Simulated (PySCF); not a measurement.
PySCF job for Ga(F)(OH)2(SH2) (FGaH4O2S), SMILES S.[OH][Ga]([OH])[F] (of its parts, which are bonded in the computed structure), neutral, multiplicity 1, TDA-PBE/def2-SVPD. The structure is a stationary point at B3LYP-D3(BJ)/def2-SVP. The structure was generated by enumeration; whether it is a known compound was not checked. The values are those of a single conformer.

```python
import numpy as np
from pyscf import gto, scf, dft, tdscf

mol = gto.M(
    atom='''
    Ga    0.45633771    0.00124215   -0.27659175
    F     0.79720595    1.57216485    0.47359588
    O     1.55833850   -1.36453269    0.07719634
    H     2.17078187   -1.17175700    0.79896882
    O    -0.48747673    0.03135332   -1.80565448
    H    -0.16053554   -0.60003140   -2.45929651
    S    -1.74566270   -0.18216322    1.15262538
    H    -1.59372312    1.14301275    1.38924148
    H    -2.37413647    0.02083154   -0.03127330
    ''',
    basis='def2-SVPD',
    charge=0,
    spin=0,
    max_memory=1600,
    verbose=4,
)
mf = dft.RKS(mol, xc='pbe').density_fit(auxbasis='def2-universal-jkfit')
mf.grids.level = 3
mf.conv_tol = 1e-9
mf.max_cycle = 100
mf.kernel()
mf.grids = dft.Grids(mol).set(level=1).build(with_non0tab=True)  # coarser grid for the response kernel
td = tdscf.TDA(mf)
td.singlet = True
td.nstates = 10
td.conv_tol = 1e-4
td.positive_eig_threshold = 1e-6
td.kernel(x0=td.get_init_guess(mf, 15))
td.analyze()
tt = tdscf.TDA(mf)
tt.singlet = False
tt.nstates = 4
tt.conv_tol = 1e-4
tt.positive_eig_threshold = 1e-6
tt.kernel(x0=tt.get_init_guess(mf, 9))
tt.analyze(verbose=3)
```

Log of the run:

```
PySCF version 2.14.0

[INPUT] verbose = 4
[INPUT] num. atoms = 9
[INPUT] num. electrons = 76
[INPUT] charge = 0
[INPUT] spin (= nelec alpha-beta = 2S) = 0
[INPUT] symmetry False subgroup None
[INPUT] Mole.unit = angstrom
[INPUT] Symbol           X                Y                Z      unit          X                Y                Z       unit  Magmom
[INPUT]  1 Ga     0.456337710000   0.001242150000  -0.276591750000 AA    0.862353292211   0.002347323306  -0.522682655814 Bohr   0.0
[INPUT]  2 F      0.797205950000   1.572164850000   0.473595880000 AA    1.506500910374   2.970960989168   0.894966506922 Bohr   0.0
[INPUT]  3 O      1.558338500000  -1.364532690000   0.077196340000 AA    2.944832974366  -2.578593072116   0.145879940419 Bohr   0.0
[INPUT]  4 H      2.170781870000  -1.171757000000   0.798968820000 AA    4.102183210471  -2.214299814542   1.509832251867 Bohr   0.0
[INPUT]  5 O     -0.487476730000   0.031353320000  -1.805654480000 AA   -0.921197511799   0.059249187896  -3.412192442794 Bohr   0.0
[INPUT]  6 H     -0.160535540000  -0.600031400000  -2.459296510000 AA   -0.303368203859  -1.133895012139  -4.647396862999 Bohr   0.0
[INPUT]  7 S     -1.745662700000  -0.182163220000   1.152625380000 AA   -3.298824408869  -0.344238595769   2.178146292423 Bohr   0.0
[INPUT]  8 H     -1.593723120000   1.143012750000   1.389241480000 AA   -3.011700215187   2.159981054386   2.625285918085 Bohr   0.0
[INPUT]  9 H     -2.374136470000   0.020831540000  -0.031273300000 AA   -4.486467710642   0.039365905353  -0.059097972011 Bohr   0.0

nuclear repulsion = 493.861851682994
number of shells = 68
number of NR pGTOs = 264
number of NR cGTOs = 166
basis = def2-SVPD
ecp = {}


[settings echo left out]
init E= -2574.2175114939
  HOMO = -0.311509182801173  LUMO = -0.101556571710941  gap/eV = 5.71310
cycle= 1 E= -2574.23678297545  delta_E= -0.0193  |g|= 1.46  |ddm|= 3.72
  HOMO = -0.0676042457751729  LUMO = -0.0591982781954563  gap/eV = 0.22874
cycle= 2 E= -2571.85745558367  delta_E= 2.38  |g|= 3.64  |ddm|= 5.54
  HOMO = -0.26301216902289  LUMO = -0.0727405123716123  gap/eV = 5.17756
cycle= 3 E= -2574.57898938616  delta_E= -2.72  |g|= 0.362  |ddm|= 4.53
  HOMO = -0.249447358594273  LUMO = -0.0626700137763896  gap/eV = 5.08247
cycle= 4 E= -2574.59331206428  delta_E= -0.0143  |g|= 0.284  |ddm|= 0.685
  HOMO = -0.26077422509511  LUMO = -0.0640584391821384  gap/eV = 5.35291
cycle= 5 E= -2574.60525860301  delta_E= -0.0119  |g|= 0.0986  |ddm|= 0.258
  HOMO = -0.259064158378583  LUMO = -0.0636348258964432  gap/eV = 5.31790
cycle= 6 E= -2574.60690318155  delta_E= -0.00164  |g|= 0.0201  |ddm|= 0.0891
  HOMO = -0.259895995069419  LUMO = -0.0632438077238215  gap/eV = 5.35118
cycle= 7 E= -2574.6069867033  delta_E= -8.35e-05  |g|= 0.0062  |ddm|= 0.0278
  HOMO = -0.260674720876346  LUMO = -0.0635429142640245  gap/eV = 5.36423
cycle= 8 E= -2574.60699322005  delta_E= -6.52e-06  |g|= 0.00342  |ddm|= 0.00903
  HOMO = -0.260723216740377  LUMO = -0.0636071478222995  gap/eV = 5.36380
cycle= 9 E= -2574.60699547718  delta_E= -2.26e-06  |g|= 0.000648  |ddm|= 0.00363
  HOMO = -0.260708455517703  LUMO = -0.0635815004734726  gap/eV = 5.36410
cycle= 10 E= -2574.60699556045  delta_E= -8.33e-08  |g|= 0.000217  |ddm|= 0.00118
  HOMO = -0.260728120004012  LUMO = -0.0635929611699257  gap/eV = 5.36432
cycle= 11 E= -2574.60699557331  delta_E= -1.29e-08  |g|= 6.93e-05  |ddm|= 0.000371
  HOMO = -0.260726935886831  LUMO = -0.0635919616543763  gap/eV = 5.36432
cycle= 12 E= -2574.60699557464  delta_E= -1.33e-09  |g|= 1.41e-05  |ddm|= 9.62e-05
  HOMO = -0.260726691229501  LUMO = -0.0635916753365549  gap/eV = 5.36432
cycle= 13 E= -2574.60699557467  delta_E= -2.82e-11  |g|= 9.84e-06  |ddm|= 2.55e-05
  HOMO = -0.260726758406369  LUMO = -0.0635919193041632  gap/eV = 5.36431
Extra cycle  E= -2574.60699557465  delta_E= 1.55e-11  |g|= 1.61e-05  |ddm|= 2.09e-05
converged SCF energy = -2574.60699557465
tot grids = 39280
Overwritten attributes  positive_eig_threshold  of <class 'pyscf.tdscf.rks.TDA'>


******** <class 'pyscf.tdscf.rks.TDA'> for <class 'pyscf.df.df_jk.DFRKS'> ********
nstates = 10 singlet
deg_eia_thresh = 1.000e-03
wfnsym = None
conv_tol = 0.0001
eigh lindep = 1e-12
eigh level_shift = 0
eigh max_cycle = 100


Excitation energies (eV)
[5.46873646 5.65279838 5.69348864 5.81082621 6.13373711 6.29721913
 6.32104856 6.3740266  6.43795078 6.66884468]

** Singlet excitation energies and oscillator strengths **
Excited State   1:      5.46874 eV    226.71 nm  f=0.0027
      38 -> 39        0.69945
Excited State   2:      5.65280 eV    219.33 nm  f=0.1006
      37 -> 39        0.67239
      38 -> 40        0.14568
Excited State   3:      5.69349 eV    217.76 nm  f=0.0062
      37 -> 39        0.14081
      38 -> 40       -0.68921
Excited State   4:      5.81083 eV    213.37 nm  f=0.0004
      37 -> 40       -0.70315
Excited State   5:      6.13374 eV    202.13 nm  f=0.0020
      38 -> 41       -0.70040
Excited State   6:      6.29722 eV    196.89 nm  f=0.0820
      36 -> 39        0.65428
      36 -> 41        0.16094
Excited State   7:      6.32105 eV    196.14 nm  f=0.0111
      35 -> 39        0.14738
      37 -> 41       -0.66154
Excited State   8:      6.37403 eV    194.51 nm  f=0.0008
      36 -> 40        0.69408
Excited State   9:      6.43795 eV    192.58 nm  f=0.0372
      35 -> 39       -0.65571
      35 -> 41       -0.11912
      37 -> 41       -0.12649
Excited State  10:      6.66884 eV    185.92 nm  f=0.0059
      35 -> 40        0.69321

** Transition electric dipole moments (AU) **
state          X           Y           Z        Dip. S.      Osc.
  1         0.0818      0.1094      0.0363      0.0200      0.0027
  2        -0.6382     -0.2329      0.5150      0.7267      0.1006
  3        -0.1754     -0.0312      0.1129      0.0445      0.0062
  4        -0.0420     -0.0258      0.0136      0.0026      0.0004
  5        -0.1109      0.0117      0.0288      0.0133      0.0020
  6        -0.5525      0.4737      0.0442      0.5315      0.0820
  7        -0.2358      0.0282      0.1244      0.0719      0.0111
  8        -0.0573      0.0403     -0.0158      0.0052      0.0008
  9        -0.2362     -0.0655      0.4193      0.2359      0.0372
 10        -0.1419     -0.0075      0.1258      0.0360      0.0059

** Transition velocity dipole moments (imaginary part, AU) **
state          X           Y           Z        Dip. S.      Osc.
  1         0.0114      0.0175      0.0036      0.0005      0.0015
  2        -0.1073     -0.0338      0.0853      0.0199      0.0639
  3        -0.0299     -0.0075      0.0147      0.0012      0.0037
  4        -0.0106     -0.0075     -0.0015      0.0002      0.0005
  5        -0.0219      0.0013      0.0058      0.0005      0.0015
  6        -0.1097      0.0781      0.0127      0.0183      0.0527
  7        -0.0189      0.0104      0.0048      0.0005      0.0014
  8        -0.0123      0.0029     -0.0090      0.0002      0.0007
  9        -0.0495     -0.0143      0.0807      0.0092      0.0258
 10        -0.0284      0.0048      0.0167      0.0011      0.0030

** Transition magnetic dipole moments (imaginary part, AU) **
state          X           Y           Z
  1        -0.1100      0.4401      0.1833
  2         0.3181      0.1675      0.2215
  3        -0.0264     -0.2494      0.1016
  4         0.0372      0.1538      0.0411
  5        -0.0105     -0.3453     -0.0221
  6        -0.0082     -0.0356     -0.2854
  7         0.0307      0.2103      0.0165
  8         0.1212     -0.2187      0.1139
  9        -0.1017      0.3500     -0.0734
 10        -0.1021      0.0861     -0.3452


******** <class 'pyscf.tdscf.rks.TDA'> for <class 'pyscf.df.df_jk.DFRKS'> ********
nstates = 4 triplet
deg_eia_thresh = 1.000e-03
wfnsym = None
conv_tol = 0.0001
eigh lindep = 1e-12
eigh level_shift = 0
eigh max_cycle = 100


Excitation energies (eV)
[5.21997291 5.2964876  5.64565067 5.69876987]

** Triplet excitation energies and oscillator strengths **
Excited State   1:      5.21997 eV    237.52 nm  f=0.0000
Excited State   2:      5.29649 eV    234.09 nm  f=0.0000
Excited State   3:      5.64565 eV    219.61 nm  f=0.0000
Excited State   4:      5.69877 eV    217.56 nm  f=0.0000
```

The calculation finished and met its thresholds.

Cost: roughly 60 core-seconds.
